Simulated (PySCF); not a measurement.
Al(F)2(OH)(NH3) (AlF₂H₄NO), SMILES N.[OH][Al]([F])[F] (of its parts, which are bonded in the computed structure), neutral, multiplicity 1.

Coordinates come from a r2SCAN-D4/def2-SVP optimisation. The values are those of a single conformer.

Two levels are set side by side: TDDFT-PBE/def2-SVPD (PySCF) and TDDFT-B3LYP/def2-SVPD (PySCF). Vertical, same geometry. The lowest singlet is HOMO→LUMO 100 % with PBE and HOMO→LUMO 98 % with the other functional; states are paired by order. Differences are taken from unrounded values.

```csv
quantity,TDDFT-PBE
lowest singlet excitation (eV),5.61
lowest triplet excitation (TDA) (eV),5.53
first bright state (f over 0.05) (eV),7.28
its oscillator strength,0.07
```

Q: These are the TDDFT-PBE values. What does TDDFT-B3LYP give? (An estimate is asked for; the answer gives what the named calculation found.)

A: 
```tsv
quantity	TDDFT-B3LYP	TDDFT-PBE minus TDDFT-B3LYP
lowest singlet excitation (eV)	6.58	-0.97
lowest triplet excitation (TDA) (eV)	6.44	-0.91
first bright state (f over 0.05) (eV)	8.42	-1.14
its oscillator strength	0.14	-0.06
```

A lower first singlet is the usual sign of a functional without exact exchange. Differences between two approximate levels are no errors against the true value.

Rough cost on one machine, each run with all the roots and properties that it gave: TDDFT-B3LYP against TDDFT-PBE about 4 times.
